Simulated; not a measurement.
Cd(CN)2 (CdC₂N₂). Charge 0, multiplicity 1. Geometry r2SCAN-D4/def2-SVP, basis def2-TZVP.

```tsv
run	HOMO (eV)	LUMO (eV)
A	-9.44	-2.54
B	-8.52	-3.04
C	-11.11	-1.59
D	-8.73	-3.35
E	-8.93	-2.82
F	-9.72	-2.56
```

In the def2 sets Cd takes a core potential; there is no spin–orbit coupling. B3LYP takes the VWN-RPA correlation.

Task: The runs used B3LYP, BHLYP, LDA (SPW92), PBE, r2SCAN, r2SCANh. Estimate which is which.

Result: A r2SCANh (10 % exact exchange); B PBE (0 % exact exchange); C BHLYP (50 % exact exchange); D LDA (SPW92) (0 % exact exchange); E r2SCAN (0 % exact exchange); F B3LYP (20 % exact exchange). Exact exchange lowers occupied and raises empty levels; among semilocal functionals meta-GGAs tend to open the gap a little, and such runs are hard to tell apart. The gap grows from 5.38 eV (LDA (SPW92)) to 9.52 eV (BHLYP).

Timing: 6 timed runs behind this (inputs of 5 atoms) took 0.55 to 2.4 s of wall time each (median 1.4 s), on 4 threads of Arm Neoverse V2. Of these: r2SCAN-D4/def2-TZVP single point, 2.3 s. The hosts were shared with other jobs. The program was a development build.
